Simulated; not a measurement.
The numbers below are computed, except where a source is named.
Fractional charge and spin in the 6s shell of einsteinium: the spin-up occupation runs from 0 to 1 and the spin-down occupation from 0 to 1; the fullest corner is Es3+, [Xe] 4f14 5d10 5f(up 5, down 5) 6p6 6s(up 1, down 1). Code: a radial shooting solver on a logarithmic mesh with Libxc functionals. Model: scalar-relativistic Kohn-Sham, PBE, spin-polarised, spherical densities, point nucleus. Energy (eV) above the fullest corner. The planes named below are the two flat planes that join the four corners, with an edge along up + down = one added electron.

down \ up,0,0.5,1
0,204.698,147.615,94.385
0.5,147.615,94.595,45.349
1,94.385,45.349,0.000

Corners above the fullest one (they belong to Es4+ and the next ion): (up 1, down 0) 94.385 eV, (up 0, down 1) 94.385 eV, (up 0, down 0) 204.70 eV. With half an added electron in each spin the energy lies 0.209 eV from the planes, and with half an added electron in spin up alone -1.927 eV. The planes are only a guide here: the flat-plane condition holds for ground states with one frontier orbital, while this shell lies below other occupied shells, so the corners above the fullest one are inner-hole states and not the ground states of those ions.

Run times: 6 timed runs behind this took 0.47 to 0.49 s of wall time each (median 0.48 s), on one thread (processor not recorded).
